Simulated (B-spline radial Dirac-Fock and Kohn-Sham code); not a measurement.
Th: input and output of one calculation

ΔSCF core binding energies without Breit or QED terms, calculated with a radial finite-basis atomic code. Keys: rel is the Hamiltonian (dirac, or spin-free x2c and nr, where L3 and M5 stand for the whole 2p and 3d shells), method is hf or an exchange,correlation pair (spin-unpolarised, also for the hole states), nuc the nuclear model, radius_factor scales its radius, rmax is the box in bohr, h the logarithmic mesh step, order the B-spline order, points the quadrature points per cell, c_factor scales the speed of light, and damp, ndamp, maxit and tol steer the iteration. The run stops when the commutator error falls below 10·tol·max(1, Z/10), or the numerical noise floor, and the energy has settled to about 1e-8 Ha; the virial ratio is −V/T.

Input (task.json):

```json
{"items": [{"Z": 90, "q": 0, "cfg": [[1, 0, 2], [2, 0, 2], [2, 1, 6], [3, 0, 2], [3, 1, 6], [3, 2, 10], [4, 0, 2], [4, 1, 6], [4, 2, 10], [4, 3, 14], [5, 0, 2], [5, 1, 6], [5, 2, 10], [6, 0, 2], [6, 1, 6], [6, 2, 2], [7, 0, 2]], "A": 232, "rrms": 5.7848, "do": "settings", "holes": ["K", "L3", "M5"],
  "settings": [{"rel": "dirac", "method": "hf", "nuc": "fermi", "radius_factor": 1.0, "rmax": 45.0, "h": 0.3, "order": 8, "points": 10, "c_factor": 1.0, "maxit": 60, "damp": 0.8, "ndamp": 3, "tol": 1e-08}]}]}
```

Command: `python xray2_run.py task.json out`

Ground-state iterations:

```
iter   energy (Ha)        error
   1   -26507.94539046  3.30e+00
   2   -26510.17701616  1.46e-01
   3   -26510.31172043  1.09e-01
   4   -26510.38864491  8.30e-02
   5   -26510.47008039  2.79e-02
   6   -26510.48774329  3.68e-03
   7   -26510.48829015  1.19e-03
   8   -26510.48835257  6.71e-04
   9   -26510.48837010  7.55e-05
  10   -26510.48837056  1.60e-05
  11   -26510.48837058  2.39e-06
  12   -26510.48837058  4.90e-07
```

The ground state converged in 12 iterations, with total energy -26510.48837 Ha, virial ratio 1.82738 and highest orbital energy -5.70 eV. ΔSCF binding energies: K (1s) 110332.2 eV, L3 (2p3/2) 16362.4 eV, M5 (3d5/2) 3347.8 eV.
